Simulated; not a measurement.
Question: U44+, 48 electrons, occupied as [Kr] 4d10 4f2. All-electron calculation, Dirac Kohn-Sham, relativistic LDA (MacDonald-Vosko exchange, VWN5 correlation), spin-unpolarised, spherical densities, finite nucleus; open shells fill j = l - 1/2 first; Fermi nuclear charge, rms radius 5.8571 fm. Program: a radial shooting solver on a logarithmic mesh with Libxc functionals. Some entries of the table are withheld. Estimate them.

| orbital | occ. | eigenvalue (hartree) | <r> (bohr) | <r^2> (bohr^2) |
|---|---|---|---|---|
| 1s1/2 | 2 | -4287.596 | 0.01373 | 0.0002648 |
| 2s1/2 | 2 | -859.2265 | 0.05682 | (1) |
| 2p1/2 | 2 | (2) | (3) | (4) |
| 2p3/2 | 4 | (5) | (6) | (7) |
| 3s1/2 | 2 | -269.1808 | 0.1471 | 0.02489 |
| 3p1/2 | 2 | -256.8231 | 0.1380 | 0.02231 |
| 3p3/2 | 4 | -224.4716 | 0.1558 | 0.02818 |
| 3d3/2 | 4 | -204.7674 | 0.1342 | 0.02109 |
| 3d5/2 | 6 | -198.1475 | 0.1395 | 0.02264 |
| 4s1/2 | 2 | -114.2600 | 0.3045 | 0.1047 |
| 4p1/2 | 2 | -108.6924 | 0.3004 | 0.1026 |
| 4p3/2 | 4 | -98.83962 | 0.3293 | 0.1229 |
| 4d3/2 | 4 | -90.04328 | (8) | 0.1161 |
| 4d5/2 | 6 | -88.07443 | (9) | 0.1217 |
| 4f5/2 | 2 | (10) | 0.2980 | 0.1010 |
| 4f7/2 | 0 | (11) | 0.3015 | 0.1032 |

Answer: 
(1) 2s1/2 <r^2> (bohr^2): 0.003896
(2) 2p1/2 eigenvalue (hartree): -832.1870
(3) 2p1/2 <r> (bohr): 0.04600
(4) 2p1/2 <r^2> (bohr^2): 0.002682
(5) 2p3/2 eigenvalue (hartree): -693.7650
(6) 2p3/2 <r> (bohr): 0.05616
(7) 2p3/2 <r^2> (bohr^2): 0.003844
(8) 4d3/2 <r> (bohr): 0.3181
(9) 4d5/2 <r> (bohr): 0.3261
(10) 4f5/2 eigenvalue (hartree): -77.28895
(11) 4f7/2 eigenvalue (hartree): -76.69822

The run behind this took 0.12 s of wall time on one thread (processor not recorded).
